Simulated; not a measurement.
Reactions of `N[SiH](F)[SiH2]O`.

Isolated molecules relaxed with PBE0-D4/def2-TZVP; ΔE leaves out vibrations. CBS: MP2 limit from def2 TZ/QZ plus the TZ coupled-cluster correction, frozen cores. This one scheme is used for every species. Double bonds are as drawn, so ΔE can hold a change between cis and trans. DFT in def2-TZVPP. B3LYP here is the variant with VWN-RPA as its local correlation; programs differ in this. def2 core potentials past Kr. For Ga, Se, Te, Zr outer-core shells are correlated without core-valence functions, which leaves a few kJ/mol of doubt a bond. Scalar relativity is left out up to krypton. Each species was taken in one conformer, which may not be the lowest.

```csv
reaction,CCSD(T)/CBS(def2) (kcal/mol)
`N[SiH](F)[SiH2]O` + `C[SiH2]C(F)(F)F` → `N[SiH](F)[SiH2]F` + `C[SiH2]C(O)(F)F`,-12.3
`N[SiH](F)[SiH2]O` + `[CH3][Zr]([Cl])([Cl])[Cl]` → `C[SiH](F)[SiH2]O` + `[NH2][Zr]([Cl])([Cl])[Cl]`,-10.4
`N[SiH](F)[SiH2]O` + `C[SiH](N)NC#N` → `N#CN[SiH2]O` + `C[Si@H](N)[Si@@H](N)F`,1.0
`N[SiH](F)[SiH2]O` + `FC(S)[TeH]` → `O[SiH2]C(F)[TeH]` + `N[SiH](F)S`,?
`N[SiH](F)[SiH2]O` + H₂Se → `N[SiH](F)[SeH]` + `O[SiH3]`,?
`N[SiH](F)[SiH2]O` + `[BH2][GaH][OH]` → `B[SiH2][SiH](N)F` + `[OH][GaH][OH]`,1.5
`N[SiH](F)[SiH2]O` + `C[SiH](F)[SeH]` → `N[SiH](F)[SeH]` + `C[SiH](F)[SiH2]O`,1.6
`N[SiH](F)[SiH2]O` + `F[SiH2]N[SiH2][SiH3]` → `O[SiH2]N[SiH2][SiH3]` + `N[SiH](F)[SiH2]F`,?
`N[SiH](F)[SiH2]O` + `O/C=C/[SiH2][SiH3]` → `N[SiH](F)[SiH2][SiH3]` + `O/C=C/[SiH2]O`,-6.7
`N[SiH](F)[SiH2]O` + H₂S → `N[SiH](F)S` + `O[SiH3]`,-20.3
```

Problem. Fill in the missing values. (An estimate is asked.)

Solution. The program gave: `N[SiH](F)[SiH2]O` + `FC(S)[TeH]` → `O[SiH2]C(F)[TeH]` + `N[SiH](F)S`: -32.4 kcal/mol; `N[SiH](F)[SiH2]O` + H₂Se → `N[SiH](F)[SeH]` + `O[SiH3]`: -19.5 kcal/mol; `N[SiH](F)[SiH2]O` + `F[SiH2]N[SiH2][SiH3]` → `O[SiH2]N[SiH2][SiH3]` + `N[SiH](F)[SiH2]F`: +0.6 kcal/mol.

Largest T1 diagnostic: 0.015, for `[NH2][Zr]([Cl])([Cl])[Cl]`.

Wall-clock times of runs on species here (3 to 15 atoms): PBE0-D4/def2-TZVPP single point (26 runs), 0.25 to 17 s each on 2 to 4 threads, plus one NVIDIA H100 GPU for 2 of the runs; CCSD(T)/def2-TZVPP single point (26 runs), 0.3 s to 8 min each on 2 to 4 threads, plus one NVIDIA H100 GPU for 2 of the runs. They ran on various AMD EPYC, Arm Neoverse and Intel Xeon processors (where recorded). Some hosts and some GPUs were shared with other jobs. The program was a development build.
